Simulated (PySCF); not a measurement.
C$_{7}$H$_{15}$, charge +1, singlet, at a GFN2-xTB geometry (a state made from the parent by changing its charge); CCSD(T)/STO-3G in PySCF.

PySCF was given this input:
```python
from pyscf import gto, scf, cc

mol = gto.M(
    atom='''
C     2.931565   -0.831854    1.012515
C     2.268849   -0.231979   -0.224895
C     1.259533    0.769748    0.005730
C     0.105914    0.973370   -0.808862
C    -0.862020    0.071679    0.059210
C    -2.281728    0.220664   -0.507620
C    -3.222098   -0.677306    0.283782
H     2.231505   -1.480141    1.533690
H     3.264799   -0.059365    1.700192
H     3.791912   -1.427700    0.724147
H     1.956207   -0.994912   -0.943763
H     3.043385    0.361717   -0.751536
H     1.356300    1.368496    0.907536
H    -0.287790    1.987255   -0.807676
H     0.165354    0.564567   -1.815062
H    -0.866288    0.384960    1.103522
H    -0.553495   -0.971400    0.000110
H    -2.606035    1.258155   -0.429920
H    -2.289334   -0.065446   -1.559404
H    -3.250163   -0.395039    1.332890
H    -4.225840   -0.575451   -0.122350
H    -2.930606   -1.721630    0.208463
''',
    basis='sto-3g',
    charge=1,
    spin=0,
    verbose=4,
)

mf = scf.RHF(mol)
mf.kernel()

mycc = cc.CCSD(mf)
mycc.kernel()
et = mycc.ccsd_t()
print('E(CCSD(T)) = %.10f' % (mycc.e_tot + et))
```

Output, abridged:

```
PySCF version 2.14.0

[INPUT] verbose = 4
[INPUT] num. atoms = 22
[INPUT] num. electrons = 56
[INPUT] charge = 1
[INPUT] spin (= nelec alpha-beta = 2S) = 0
[INPUT] symmetry False subgroup None
[INPUT] Mole.unit = angstrom
[INPUT] Symbol           X                Y                Z      unit          X                Y                Z       unit  Magmom
[INPUT]  1 C      2.931565000000  -0.831854000000   1.012515000000 AA    5.539854966361  -1.571976235624   1.913376047014 Bohr   0.0
[INPUT]  2 C      2.268849000000  -0.231979000000  -0.224895000000 AA    4.287503227993  -0.438376776650  -0.424989956784 Bohr   0.0
[INPUT]  3 C      1.259533000000   0.769748000000   0.005730000000 AA    2.380172414852   1.454612904932   0.010828130694 Bohr   0.0
[INPUT]  4 C      0.105914000000   0.973370000000  -0.808862000000 AA    0.200148452757   1.839402717868  -1.528527652568 Bohr   0.0
[INPUT]  5 C     -0.862020000000   0.071679000000   0.059210000000 AA   -1.628981713898   0.135453678883   0.111890683835 Bohr   0.0
[INPUT]  6 C     -2.281728000000   0.220664000000  -0.507620000000 AA   -4.311841010752   0.416994525551  -0.959262775352 Bohr   0.0
[INPUT]  7 C     -3.222098000000  -0.677306000000   0.283782000000 AA   -6.088882766509  -1.279922842525   0.536270259081 Bohr   0.0
[INPUT]  8 H      2.231505000000  -1.480141000000   1.533690000000 AA    4.216933295598  -2.797061115740   2.898254059984 Bohr   0.0
[INPUT]  9 H      3.264799000000  -0.059365000000   1.700192000000 AA    6.169575961754  -0.112183591385   3.212897239177 Bohr   0.0
[INPUT] 10 H      3.791912000000  -1.427700000000   0.724147000000 AA    7.165675168452  -2.697961988042   1.368439503925 Bohr   0.0
[INPUT] 11 H      1.956207000000  -0.994912000000  -0.943763000000 AA    3.696695472957  -1.880111198043  -1.783453596498 Bohr   0.0
[INPUT] 12 H      3.043385000000   0.361717000000  -0.751536000000 AA    5.751164141609   0.683546064599  -1.420197212751 Bohr   0.0
[INPUT] 13 H      1.356300000000   1.368496000000   0.907536000000 AA    2.563035542748   2.586082642563   1.714994488183 Bohr   0.0
[INPUT] 14 H     -0.287790000000   1.987255000000  -0.807676000000 AA   -0.543844281389   3.755367689673  -1.526286437384 Bohr   0.0
[INPUT] 15 H      0.165354000000   0.564567000000  -1.815062000000 AA    0.312473773601   1.066877008967  -3.429970079105 Bohr   0.0
[INPUT] 16 H     -0.866288000000   0.384960000000   1.103522000000 AA   -1.637047064997   0.727468968913   2.085354352432 Bohr   0.0
[INPUT] 17 H     -0.553495000000  -0.971400000000   0.000110000000 AA   -1.045953961316  -1.835679957403   0.000207869874 Bohr   0.0
[INPUT] 18 H     -2.606035000000   1.258155000000  -0.429920000000 AA   -4.924692421031   2.377568372252  -0.812431055473 Bohr   0.0
[INPUT] 19 H     -2.289334000000  -0.065446000000  -1.559404000000 AA   -4.326214267655  -0.123675015948  -2.946846477551 Bohr   0.0
[INPUT] 20 H     -3.250163000000  -0.395039000000   1.332890000000 AA   -6.141917930195  -0.746515518522   2.518797054172 Bohr   0.0
[INPUT] 21 H     -4.225840000000  -0.575451000000  -0.122350000000 AA   -7.985680246232  -1.087444788107  -0.231207991341 Bohr   0.0
[INPUT] 22 H     -2.930606000000  -1.721630000000   0.208463000000 AA   -5.538042719007  -3.253409187835   0.393937977105 Bohr   0.0

nuclear repulsion = 308.049870530753
number of shells = 36
number of NR pGTOs = 150
number of NR cGTOs = 50
basis = sto-3g
ecp = {}

******** <class 'pyscf.scf.hf.RHF'> ********
method = RHF
initial guess = minao
damping factor = 0
level_shift factor = 0
DIIS = <class 'pyscf.scf.diis.CDIIS'>
diis_start_cycle = 1
diis_space = 8
diis_damp = 0
SCF conv_tol = 1e-09
SCF conv_tol_grad = None
SCF max_cycles = 50
direct_scf = True
direct_scf_tol = 1e-13
Set gradient conv threshold to 3.16228e-05
Initial guess from minao.
init E= -271.851301816374
  HOMO = -0.285441464915598  LUMO = 0.0300333437614505  gap/eV = 8.58451
cycle= 1 E= -270.28379135952  delta_E= 1.57  |g|= 0.407  |ddm|= 5.27
  HOMO = -0.588790497212633  LUMO = -0.188340845140505  gap/eV = 10.89679
cycle= 2 E= -270.347344323379  delta_E= -0.0636  |g|= 0.0999  |ddm|= 0.702
  HOMO = -0.580697139675667  LUMO = -0.0900306894628675  gap/eV = 13.35171
cycle= 3 E= -270.352031315676  delta_E= -0.00469  |g|= 0.0348  |ddm|= 0.181
  HOMO = -0.580789917295692  LUMO = -0.0990839027043402  gap/eV = 13.10789
cycle= 4 E= -270.352601444447  delta_E= -0.00057  |g|= 0.00667  |ddm|= 0.067
  HOMO = -0.583353480209427  LUMO = -0.0990815353230352  gap/eV = 13.17771
cycle= 5 E= -270.352637813558  delta_E= -3.64e-05  |g|= 0.003  |ddm|= 0.0139
  HOMO = -0.583171789707015  LUMO = -0.0987549435073933  gap/eV = 13.18165
cycle= 6 E= -270.352644954002  delta_E= -7.14e-06  |g|= 0.000414  |ddm|= 0.00857
  HOMO = -0.583147952638971  LUMO = -0.0987190637652665  gap/eV = 13.18198
cycle= 7 E= -270.352645111644  delta_E= -1.58e-07  |g|= 0.000166  |ddm|= 0.00105
  HOMO = -0.583142477090992  LUMO = -0.0987416502385753  gap/eV = 13.18122
cycle= 8 E= -270.3526451382  delta_E= -2.66e-08  |g|= 5.37e-05  |ddm|= 0.000444
  HOMO = -0.583135144637331  LUMO = -0.098750169722115  gap/eV = 13.18079
cycle= 9 E= -270.35264514227  delta_E= -4.07e-09  |g|= 1.44e-05  |ddm|= 0.000196
  HOMO = -0.583132962410039  LUMO = -0.0987497980930824  gap/eV = 13.18074
cycle= 10 E= -270.352645142553  delta_E= -2.84e-10  |g|= 3.98e-06  |ddm|= 5.17e-05
  HOMO = -0.583133505010964  LUMO = -0.0987495614372368  gap/eV = 13.18076
Extra cycle  E= -270.352645142565  delta_E= -1.13e-11  |g|= 1.99e-06  |ddm|= 7.31e-06
converged SCF energy = -270.352645142565

******** <class 'pyscf.cc.ccsd.CCSD'> ********
CC2 = 0
CCSD nocc = 28, nmo = 50
max_cycle = 50
direct = 0
conv_tol = 1e-07
conv_tol_normt = 1e-05
diis_space = 6
diis_start_cycle = 0
diis_start_energy_diff = 1e+09
Init t2, MP2 energy = -270.716931806205  E_corr(MP2) -0.364286663640509
Init E_corr(CCSD) = -0.364286663643014
cycle = 1  E_corr(CCSD) = -0.437577434697576  dE = -0.0732907711  norm(t1,t2) = 0.0784806
cycle = 2  E_corr(CCSD) = -0.461172048077085  dE = -0.0235946134  norm(t1,t2) = 0.0278898
cycle = 3  E_corr(CCSD) = -0.47176151225254  dE = -0.0105894642  norm(t1,t2) = 0.0136542
cycle = 4  E_corr(CCSD) = -0.475099515024374  dE = -0.00333800277  norm(t1,t2) = 0.00576344
cycle = 5  E_corr(CCSD) = -0.474963098776744  dE = 0.000136416248  norm(t1,t2) = 0.0022478
cycle = 6  E_corr(CCSD) = -0.474858243638904  dE = 0.000104855138  norm(t1,t2) = 0.00115
cycle = 7  E_corr(CCSD) = -0.474817631692543  dE = 4.06119464e-05  norm(t1,t2) = 0.000385678
cycle = 8  E_corr(CCSD) = -0.47480162019288  dE = 1.60114997e-05  norm(t1,t2) = 0.000186057
cycle = 9  E_corr(CCSD) = -0.474796775208703  dE = 4.84498418e-06  norm(t1,t2) = 9.60179e-05
cycle = 10  E_corr(CCSD) = -0.474802289173112  dE = -5.51396441e-06  norm(t1,t2) = 3.22333e-05
cycle = 11  E_corr(CCSD) = -0.474806931789338  dE = -4.64261623e-06  norm(t1,t2) = 1.6593e-05
cycle = 12  E_corr(CCSD) = -0.474808434358359  dE = -1.50256902e-06  norm(t1,t2) = 7.1791e-06
cycle = 13  E_corr(CCSD) = -0.474808753559712  dE = -3.19201354e-07  norm(t1,t2) = 3.30326e-06
cycle = 14  E_corr(CCSD) = -0.474808699787107  dE = 5.37726053e-08  norm(t1,t2) = 1.58455e-06
CCSD converged
E(CCSD) = -270.8274538423517  E_corr = -0.4748086997871068
CCSD(T) correction = -0.00534155693618314
E(CCSD(T)) = -270.8327953993
```
